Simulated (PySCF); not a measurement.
# Do core-level shifts follow atomic charges?

Species: C3H12AlAs.
Atom-mapped SMILES: `[CH3:1][CH2:2][CH2:3][AlH2-:4][AsH3+:5]`

Binding energies: delta-SCF UKS SCAN, pcX-2 on the ionised atom, pcseg-1 elsewhere, spin-free X2C in PySCF. Charges: PBE0/pcSseg-1 ground-state density, for the ionised atom.

```tsv
atom	environment	C 1s (eV)	Mulliken (e)	IAO (e)	Hirshfeld (e)	ESP (e)
C3	chain CH2 carbon	289.04	-0.615	-0.605	-0.220	-0.387
C2	chain CH2 carbon	290.17	-0.232	-0.229	-0.070	+0.301
C1	methyl carbon	290.34	-0.318	-0.400	-0.118	-0.358
```

Give the correlation coefficient and slope of binding energy on charge for each scheme.

Mulliken: r = 0.94, slope 3.3 eV per e; Hirshfeld: r = 0.90, slope 8.4 eV per e; IAO: r = 0.83, slope 3.1 eV per e; ESP: r = 0.43, slope 0.8 eV per e. Mulliken charges have the highest r, on only 3 points.

The point-charge model writes a binding energy as kq + V + constant, with V the potential of the other atoms' charges at the site. What does it give with the IAO charges?

V = Σ 14.40 eV Å × q/r over all other atoms: +5.01 eV at C3, -0.32 eV at C2, +3.91 eV at C1. Fitting binding energy − V to q gives k = 17.0 eV per e and leaves an rms residual of 0.52 eV, against 0.33 eV for the fit on q alone. The model has no term for differences in relaxation between sites.

The structure is a single PBE0-D3(BJ)/def2-SVP conformer in the gas phase; no vibrational or solvent corrections.

Conformer computed: `[CH3:1][CH2:2][CH2:3][AlH2-:4][AsH3+:5]`: C1–C2–C3–Al4 -61°, C2–C3–Al4–As5 83°.

Time and hardware: of two timed runs behind this (inputs of 17 atoms), the shorter took 29 s of wall time and the longer 46 s, on one thread of Arm Neoverse V2. For example: PBE0/pcSseg-1 NMR shielding, 29 s. The hosts were shared, so the times are rough.
